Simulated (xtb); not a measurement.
C$_{7}$H$_{7}$, charge +1, singlet, geometry from GFN2-xTB (a state made from the parent by changing its charge); GFN2-xTB (xtb 6.7.1).

xtb was given this input:
```
$ xtb mol.xyz --gfn 2 --chrg 1 --uhf 0 --json

# file mol.xyz
14

C      2.34129826    -0.21655659     0.05068225
C      0.98372128    -0.09098855     0.02129468
C      0.36545783     1.20304643    -0.09717360
C     -0.99884820     1.31494941    -0.12549295
C     -1.79670657     0.16618500    -0.03889343
C     -1.22744224    -1.10903038     0.07730028
C      0.13419233    -1.24926119     0.10798957
H      2.99070435     0.64507954    -0.01356934
H      2.81836484    -1.18238495     0.13931866
H      0.99765768     2.07642624    -0.16266020
H     -1.46705020     2.28376604    -0.21426102
H     -2.87317149     0.26575180    -0.06219574
H     -1.86869580    -1.97522876     0.14205189
H      0.59215442    -2.22347469     0.19707497
```

Task: What does xtb print? Leave out banner, timings and long lists.

Result: 
```
   ID    Z sym.   atoms
    1    6 C      1-7
    2    1 H      8-14

           -------------------------------------------------
          |                Calculation Setup                |
           -------------------------------------------------

           -------------------------------------------------
          |                 G F N 2 - x T B                 |
           -------------------------------------------------

          ...................................................
          :                      SETUP                      :
          :.................................................:
          :  # basis functions                  35          :
          :  # atomic orbitals                  35          :
          :  # shells                           21          :
          :  # electrons                        34          :
          :  max. iterations                   250          :
          :  Hamiltonian                  GFN2-xTB          :
          :  restarted?                      false          :
          :  GBSA solvation                  false          :
          :  PC potential                    false          :
          :  electronic temp.          300.0000000     K    :
          :  accuracy                    1.0000000          :
          :  -> integral cutoff          0.2500000E+02      :
          :  -> integral neglect         0.1000000E-07      :
          :  -> SCF convergence          0.1000000E-05 Eh   :
          :  -> wf. convergence          0.1000000E-03 e    :
          :  Broyden damping             0.4000000          :
          :  net charge                          1          :
          :  unpaired electrons                  0          :
          ...................................................

 iter      E             dE          RMSdq      gap      omega  full diag
   1    -18.3649580 -0.183650E+02  0.651E+00    2.30       0.0  T
   2    -18.3736242 -0.866623E-02  0.391E+00    1.54       1.0  T
   3    -18.2835583  0.900659E-01  0.294E+00    2.43       1.0  T
   4    -18.3909960 -0.107438E+00  0.477E-01    1.84       1.0  T
   5    -18.3925069 -0.151081E-02  0.206E-01    1.80       1.0  T
   6    -18.3929051 -0.398240E-03  0.649E-02    1.82       1.0  T
   7    -18.3928881  0.169890E-04  0.567E-02    1.82       1.0  T
   8    -18.3929172 -0.290863E-04  0.232E-02    1.82       1.2  T
   9    -18.3929207 -0.354914E-05  0.794E-03    1.82       3.4  T
  10    -18.3929212 -0.442564E-06  0.400E-03    1.82       6.7  T
  11    -18.3929213 -0.146739E-06  0.301E-04    1.82      88.9  T
  12    -18.3929213  0.376389E-09  0.204E-04    1.82     131.1  T

   *** convergence criteria satisfied after 12 iterations ***

         :::::::::::::::::::::::::::::::::::::::::::::::::::::
         ::                     SUMMARY                     ::
         :::::::::::::::::::::::::::::::::::::::::::::::::::::
         :: total energy             -18.038582941243 Eh    ::
         :: gradient norm              0.000025603156 Eh/a0 ::
         :: HOMO-LUMO gap              1.816445620409 eV    ::
         ::.................................................::
         :: SCC energy               -18.392907446540 Eh    ::
         :: -> isotropic ES            0.094079104124 Eh    ::
         :: -> anisotropic ES         -0.021388650414 Eh    ::
         :: -> anisotropic XC          0.020839174638 Eh    ::
         :: -> dispersion             -0.008859991767 Eh    ::
         :: repulsion energy           0.354324505297 Eh    ::
         :: add. restraining           0.000000000000 Eh    ::
         :: total charge               1.000000000000 e     ::
         :::::::::::::::::::::::::::::::::::::::::::::::::::::

           -------------------------------------------------
          |                Property Printout                |
           -------------------------------------------------

    * Orbital Energies and Occupations

         #    Occupation            Energy/Eh            Energy/eV
      -------------------------------------------------------------
         1        2.0000           -0.8645908             -23.5267
       ...           ...                  ...                  ...
         5        2.0000           -0.7831687             -21.3111
         6        2.0000           -0.7693639             -20.9355
         7        2.0000           -0.7275077             -19.7965
         8        2.0000           -0.7217161             -19.6389
         9        2.0000           -0.7011057             -19.0781
        10        2.0000           -0.6994839             -19.0339
        11        2.0000           -0.6813629             -18.5408
        12        2.0000           -0.6776049             -18.4386
        13        2.0000           -0.6690138             -18.2048
        14        2.0000           -0.6448967             -17.5485
        15        2.0000           -0.6322226             -17.2037
        16        2.0000           -0.6204011             -16.8820
        17        2.0000           -0.6198587             -16.8672 (HOMO)
        18                         -0.5531055             -15.0508 (LUMO)
        19                         -0.4307895             -11.7224
        20                         -0.4160833             -11.3222
        21                         -0.3025052              -8.2316
        22                         -0.0999256              -2.7191
        23                         -0.0672227              -1.8292
        24                         -0.0563845              -1.5343
        25                         -0.0338698              -0.9216
        26                         -0.0226741              -0.6170
        27                         -0.0101177              -0.2753
        28                          0.0617021               1.6790
       ...                                ...                  ...
        35                          0.4639708              12.6253
      -------------------------------------------------------------
                  HL-Gap            0.0667531 Eh            1.8164 eV
             Fermi-level           -0.5864821 Eh          -15.9590 eV

     #   Z          covCN         q      C6AA      α(0)
     1   6 C        2.852     0.002    27.982     8.670
     2   6 C        2.960     0.062    26.606     8.460
     3   6 C        2.918     0.020    27.568     8.610
     4   6 C        2.906     0.001    28.015     8.679
     5   6 C        2.920     0.045    26.992     8.520
     6   6 C        2.906     0.001    28.015     8.679
     7   6 C        2.918     0.020    27.568     8.610
     8   1 H        0.926     0.142     1.444     1.879
     9   1 H        0.926     0.142     1.444     1.879
    10   1 H        0.926     0.112     1.678     2.025
    11   1 H        0.926     0.111     1.689     2.032
    12   1 H        0.925     0.120     1.616     1.988
    13   1 H        0.926     0.111     1.689     2.032
    14   1 H        0.926     0.112     1.678     2.025

 Mol. C6AA /au·bohr⁶  :       2077.990167
 Mol. C8AA /au·bohr⁸  :      52127.839018
 Mol. α(0) /au        :         74.089740

Wiberg/Mayer (AO) data.
largest (>0.10) Wiberg bond orders for each atom

 ---------------------------------------------------------------------------
     #   Z sym  total        # sym  WBO       # sym  WBO       # sym  WBO
 ---------------------------------------------------------------------------
     1   6 C    3.854 --     2 C    1.602     8 H    0.960     9 H    0.960
                             5 C    0.118
     2   6 C    3.989 --     1 C    1.602     7 C    1.163     3 C    1.163
     3   6 C    3.961 --     4 C    1.558     2 C    1.163    10 H    0.958
     4   6 C    3.979 --     3 C    1.558     5 C    1.350    11 H    0.958
     5   6 C    3.936 --     6 C    1.350     4 C    1.350    12 H    0.959
                             1 C    0.118
     6   6 C    3.979 --     7 C    1.558     5 C    1.350    13 H    0.958
     7   6 C    3.961 --     6 C    1.558     2 C    1.163    14 H    0.958
     8   1 H    0.979 --     1 C    0.960
     9   1 H    0.979 --     1 C    0.960
    10   1 H    0.987 --     3 C    0.958
    11   1 H    0.987 --     4 C    0.958
    12   1 H    0.986 --     5 C    0.959
    13   1 H    0.987 --     6 C    0.958
    14   1 H    0.987 --     7 C    0.958
 ---------------------------------------------------------------------------

Topologies differ in total number of bonds
Writing topology from bond orders to xtbtopo.mol

molecular dipole:
                 x           y           z       tot (Debye)
 q only:        0.538      -0.050       0.012
   full:        0.589      -0.054       0.013       1.503
molecular quadrupole (traceless):
                xx          xy          yy          xz          yz          zz
 q only:       11.390      -0.981       0.627       0.407      -1.096     -12.018
  q+dip:       13.868      -1.031       2.444       0.506      -1.620     -16.312
   full:       11.505      -1.010       0.439       0.410      -1.074     -11.943

           -------------------------------------------------
          | TOTAL ENERGY              -18.038582941243 Eh   |
          | GRADIENT NORM               0.000025603156 Eh/α |
          | HOMO-LUMO GAP               1.816445620409 eV   |
           -------------------------------------------------

normal termination of xtb
```
